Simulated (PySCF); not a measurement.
Finite-field polarisability of C⁻ (carbon, charge -1)

[He] 2s2 2p3, high-spin 4S determinant. Calculation: PySCF 2.14, in aug-cc-pwCVDZ (5s4p2d, 27 functions); the non-relativistic Hamiltonian (point nucleus). Frozen: 1s2. Energy changes in a uniform field (μhartree):

```json
{"axis": "x", "F (au)": "0.0025", "HF": "-97.393", "MP2": "-104.956", "CCSD": "-106.874", "CCSD(T)": "-109.159"}
{"axis": "x", "F (au)": "0.005", "HF": "-390.374", "MP2": "-420.468", "CCSD": "-428.226", "CCSD(T)": "-437.325"}
```

Problem. Derive α along x at CCSD(T) from the two fields.

Solution. With ΔE = −αF²/2 − γF⁴/24, α = −(16 ΔE(F) − ΔE(2F))/(6F²) = 34.91 bohr³.

Problem. And the mean polarisability at each level?

Solution. HF 31.14, MP2 33.57, CCSD 34.18, CCSD(T) 34.91 bohr³.

The polarisability of an anion needs two sets of diffuse s and p functions; this basis lacks them, so these values show the method and not the converged property.

A double-zeta set is small for polarisabilities.
